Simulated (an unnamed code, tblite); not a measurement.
Cost and result up the ladder for MoCp2(C2H4) (C₁₂H₁₄Mo) (27 atoms). The state is a singlet with charge 0. Geometry: PBE-D4/def2-SVP.

Cartesian coordinates in Å:
```
Mo -0.015 0.012 -0.035
C -0.571 -0.821 -2.051
C -1.279 -1.593 -1.052
C -0.279 -2.291 -0.307
C 1.016 -1.944 -0.817
C 0.855 -1.018 -1.889
H -1.042 -0.238 -2.847
H -2.364 -1.717 -0.960
H -0.473 -2.980 0.523
H 1.975 -2.320 -0.444
H 1.652 -0.613 -2.522
C 0.468 2.158 0.744
C -0.870 1.842 1.156
C -1.664 1.603 -0.004
C -0.796 1.806 -1.145
C 0.538 2.128 -0.683
H 1.304 2.384 1.414
H -1.226 1.785 2.190
H -2.741 1.400 -0.023
H -1.113 1.790 -2.192
H 1.400 2.412 -1.297
C 0.125 -0.723 2.093
C 1.458 -0.423 1.616
H -0.333 -0.064 2.847
H -0.166 -1.773 2.250
H 2.151 -1.254 1.413
H 1.990 0.452 2.021
```

The unnamed code on 2 threads of AMD EPYC 7R13 on a shared host and a share (18 GiB) of an NVIDIA H100 80GB HBM3; xTB runs through tblite on one thread. Times are rough, summed over both states, and most runs start from the orbitals of an earlier one. PBE-QIDH/def2-TZVP serves as the yardstick here, not as an exact answer. Differences are given only for rows in sets of like size (and for xTB, whose basis is part of the method), since another set adds its own error. The other state is a triplet at its own geometry.

In the def2 sets Mo takes a core potential, while STO-3G treats all electrons; there is no spin–orbit coupling. The xTB rows come from tblite. Correlated methods freeze 12 core orbitals; core or outer-core shells of Mo are correlated, in sets that lack core-valence functions. Single mean-field runs in def2-TZVP are fitted with def2-universal-jkfit.

Run but left out: MP2/def2-TZVP (triplet: ⟨S²⟩ 2.16, where a pure state has 2.00).

Correlated methods converge slowly with the basis.

xTB has no spin-polarisation term.

| level | functions | triplet − singlet (eV) | difference from PBE-QIDH/def2-TZVP (eV) | remarks |
| --- | --- | --- | --- | --- |
| GFN2-xTB | 71 | 1.02 | -0.30 | – |
| r2SCAN-D4/def2-TZVP | 496 | 0.88 | -0.44 | – |
| PBE-D4/def2-TZVP (with forces) | 496 | 1.15 | -0.17 | – |
| HF/STO-3G | 101 | -0.66 | – | spin-contaminated (⟨S²⟩ 2.23) (triplet) |
| PBE0-D4/def2-TZVP (with forces) | 496 | 0.97 | -0.35 | – |
| ωB97M-V/def2-TZVP | 496 | 0.94 | -0.38 | – |
| RPA@PBE/def2-TZVP | 496 | 1.14 | -0.18 | – |
| PBE-QIDH/def2-TZVP | 496 | 1.32 | 0.00 | test for broken spin undecided (singlet) |
| GFN1-xTB | 85 | 1.55 | 0.23 | – |
| B2PLYP/def2-TZVP | 496 | 1.18 | -0.14 | test for broken spin undecided (singlet) |

**Question.** Estimate how long each takes.

**Answer.** HF/STO-3G 3.4 s; r2SCAN-D4/def2-TZVP 8.6 s; PBE-D4/def2-TZVP (with forces) 9.3 s; PBE0-D4/def2-TZVP (with forces) 9.4 s; B2PLYP/def2-TZVP 11 s; PBE-QIDH/def2-TZVP 12 s; RPA@PBE/def2-TZVP 14 s; ωB97M-V/def2-TZVP 15 s. On shared hardware such times vary by a factor of up to 3.
